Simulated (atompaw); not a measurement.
## Logarithmic derivatives: Ho, PAW (atompaw)

* Element: holmium
* Generator: atompaw 4.2.0.5
* Type: PAW
* Functional: PBEsol
* Relativity: scalar-relativistic
* Frozen core: [Kr] 4d10
* Valence charge: 21
* Reference configuration: 4f11 5s2 5p6 5d0 6s1 6p0 (charge +1)
* Partial waves: 5s (bound): rc 2.25 bohr; 6s (bound): rc 3.00 bohr; 5p (bound): rc 1.70 bohr; 6p (bound, empty): rc 3.00 bohr; 5d (bound, empty): rc 3.00 bohr; 5d channel at -0.2 Ry: rc 3.00 bohr; 4f (bound): rc 0.60 bohr; 4f channel at 1.7 Ry: rc 0.60 bohr
* Local potential: vpsmatchnc scheme with l = 4 at 0 Ry, radius 2.90 bohr
* Core correction: smooth core density matched at 1.70 bohr
* Augmentation charge: sinc compensation charge, radius 2.65 bohr; PAW radius 3.00 bohr; waves and projectors: custom polynom vanderbiltortho

The phase is arctan(r·u′/u) with u = r·R(r), unwrapped; energies in Ry, scanned from -6 to 5 Ry. A pole is an energy at which the radial function vanishes at the test radius. The pseudo phase is shifted by a multiple of π to meet the all-electron one at the reference energy, and phase errors are pseudo minus all-electron; the curves can meet again beyond the range given. Levels narrower than the energy grid can be missing from the lists of poles.

```
channel  radius (bohr)  reference energy (Ry)  poles, all-electron      poles, pseudo  unbroken range about the reference energy with phases within 0.05 rad  phase error 1 Ry above the reference energy (rad)
      s           3.01                  -0.66          -4.16, 1.53  -4.16, 1.15, 4.12                                                              below 1.2                                             -0.020
      p           3.01                  -0.40          -2.29, 2.81        -2.29, 1.72                                                              below 0.2                                             -0.106
      d           3.01                  -0.50                 0.15               0.15                                                        the whole range                                             +0.000
      f           3.01                  -0.71          -0.68, 2.85        -0.68, 2.85                                                              below 4.7                                             -0.000
```

Phases in the p channel:

| E (Ry) | all-electron | pseudo |
| --- | --- | --- |
| -6.00 | 1.421 | 1.420 |
| -5.52 | 1.413 | 1.412 |
| -5.04 | 1.403 | 1.402 |
| -4.56 | 1.391 | 1.389 |
| -4.08 | 1.375 | 1.373 |
| -3.60 | 1.351 | 1.349 |
| -3.12 | 1.308 | 1.306 |
| -2.64 | 1.109 | 1.105 |
| -2.16 | -1.673 | -1.675 |
| -1.68 | -1.795 | -1.797 |
| -1.20 | -1.873 | -1.875 |
| -0.72 | -1.986 | -1.987 |
| -0.24 | -2.228 | -2.228 |
| 0.24 | -2.977 | -3.026 |
| 0.72 | -4.049 | -4.154 |
| 1.20 | -4.421 | -4.524 |
| 1.68 | -4.566 | -4.699 |
| 2.16 | -4.644 | -4.877 |
| 2.64 | -4.697 | -5.446 |
| 3.12 | -4.738 | -7.269 |
| 3.60 | -4.776 | -7.606 |
| 4.08 | -4.816 | -7.708 |
| 4.56 | -4.867 | -7.761 |

Run time: the atompaw run behind this took 21 s on one thread (processor not recorded).
